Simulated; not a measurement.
`C[SiH](F)[SiH2]F` + H₂O → `C[SiH](F)[SiH2]O` + H–F at 500 K and 1 bar (formal hydrolysis of the Si–F bond).

Isolated molecules relaxed with PBE0-D4/def2-TZVP; ΔE leaves out vibrations. CCSD(T)/CBS is the MP2 limit (def2-TZVPP, def2-QZVPP) plus CCSD(T) − MP2 in def2-TZVPP, frozen cores. This one scheme is used for every species. One conformer a species, not always the lowest.

```csv
species,CCSD(T)/CBS energy (Eh),H − E (kJ/mol),S (J/(mol·K))
`C[SiH](F)[SiH2]F`,-819.53717,232.2,445.8
H₂O,-76.37941,73.2,206.3
`C[SiH](F)[SiH2]O`,-795.50494,265.7,461.1
H–F,-100.39570,39.4,188.7
```

H − E and S are ideal-gas, rigid-rotor, harmonic terms from PBE0-D4/def2-TZVP, for one conformer and one mirror image of each species. 1 Eh = 2625.50 kJ/mol, R = 8.31446 J/(mol·K).

Problem. By hand: ΔE, ΔH, ΔS and ΔG.

Solution. ΔE = (-795.50494) + (-100.39570) − (-819.53717) − (-76.37941) = 0.01594 Eh = 41.9 kJ/mol. Δ(H − E) = 265.7 + 39.4 − 232.2 − 73.2 = -0.3, so ΔH = 41.6 kJ/mol. ΔS = 461.1 + 188.7 − 445.8 − 206.3 = -2.3 J/(mol·K). ΔG = 41.6 − 500 × (-2.3)/1000 = 42.8 kJ/mol.

Problem. By hand: the equilibrium constant, and the temperature at which ΔG would vanish if ΔH and ΔS stayed fixed.

Solution. log₁₀ K = −ΔG/(RT ln 10) = -4.5. ΔH and −TΔS have one sign here, so there is no such temperature.

The number of gas molecules stays the same, so ΔS is small and ΔH decides. A doubt of 5 kJ/mol in ΔE shifts log₁₀ K by 0.5 here. Other conformers and mirror images would add mixing entropy, several J/(mol·K) or more a flexible species. Modes under 60 cm⁻¹, often nearly free rotors, make the harmonic entropy too high. These are equilibria of isolated gas molecules and say nothing of rates. Largest T1 diagnostic: 0.012 (customary marks: 0.02 for closed shells, 0.045 for open ones).

ΔS is within the doubt of such terms, so its sign, and with it that verdict, could turn.

Wall times of runs on species here (2 to 12 atoms): CCSD(T)/def2-QZVPP single point (2 runs), 0.75 to 1.4 s each on 2 threads; PBE0-D4/def2-TZVP relaxation (4 runs), 0.76 to 82 s each on 2 to 4 threads; MP2/def2-QZVPP single point (2 runs), 20 to 74 s each on 4 threads; CCSD(T)/def2-TZVPP single point (4 runs), 0.25 s to 7.3 min each on 2 to 4 threads. The processor was Arm Neoverse V1 (where recorded). Some hosts were shared, so the times are rough. The program was a development build.
